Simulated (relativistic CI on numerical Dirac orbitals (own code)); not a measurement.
Radial Dirac CI calculation of Eu: levels, rates and radial parameters.

Command:

```sh
python run_levels.py task.json out
```

Input:

```
atom Eu  Z=63  charge=0  electrons=63
nucleus A=153  rms_radius_fm=5.1115
hamiltonian dirac-coulomb  breit=on  qed=on  c_scale=1
orbitals kli  potential=per-configuration
slater_scale 0.85
correlation p86
mixing on
configurations
  [Xe] 4f7 6s2
  [Xe] 4f6 5d 6s2
  [Xe] 4f6 6s2 6p
  [Xe] 4f5 6s2 7s2
  [Xe] 4f7 7s2
  [Xe] 4f9
end
```

Hardware: one thread of Neoverse-V2, on a shared host. Rates were computed among at most 200 levels.

**Question.** How large is the problem, and how long does it take?

**Answer.** 5470 determinants at the lowest M give 5470 levels; 184 SCF iterations in all; about 6.7 s of CPU and 0.23 GiB at the peak.
